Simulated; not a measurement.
Geometry (Å), basis def2-TZVPD:
```xyz
2

Ga     0.00000     0.00000    -0.87131
Cl     0.00000     0.00000     1.58885
```

Output of a run of the program:

```
WARN dft: RAYON_NUM_THREADS=1 ignored (pool sized by the plan → 1); use --threads N
Functional definition: wB97X
integrals: 0.05 GiB planned
699 factors; their error is unknown
integrals: 0.08 GiB planned
152 factors; integrals over basis functions are off by at most 2.8e-4 eV
mean field: 0.37 GiB planned
mean field evaluation 1: about -64901.9289 eV, gradient 2.5e1 eV
mean field evaluation 2: about -64902.4179 eV, gradient 2.8e1 eV
mean field evaluation 4: about -64903.5515 eV, gradient 1.1e0 eV
mean field evaluation 8: about -64903.6714 eV, gradient 8.8e-2 eV
mean field evaluation 16: about -64903.6714 eV, gradient 3.4e-5 eV
mean field -64903.67140241 eV, -2385.1659307500 hartree, gradient 3.4e-5 eV, S^2 0.000000; 0 other end points of the search recorded, 0 dependent functions left out
reference -64903.67136631 eV, -2385.1659294234 hartree; 24, 24 occupied and 76, 76 virtual orbitals, 699 factors
Total energy: -64903.67136631 eV, -2385.1659294234 hartree
```

**Question.** Write an input that produces this run.

**Answer.** This is not unique; one that fits is 
Input:
```yaml
crystal:
  periodic: [false, false, false]
  atoms:
    - {symbol: Ga, position_ang: [-0.00000000, -0.00000000, -0.87130525]}
    - {symbol: Cl, position_ang: [0.00000000, 0.00000000, 1.58885075]}
basis:
  gaussian:
    orbitals: def2-TZVPD
hamiltonian:
  xc: {name: wB97X}
```
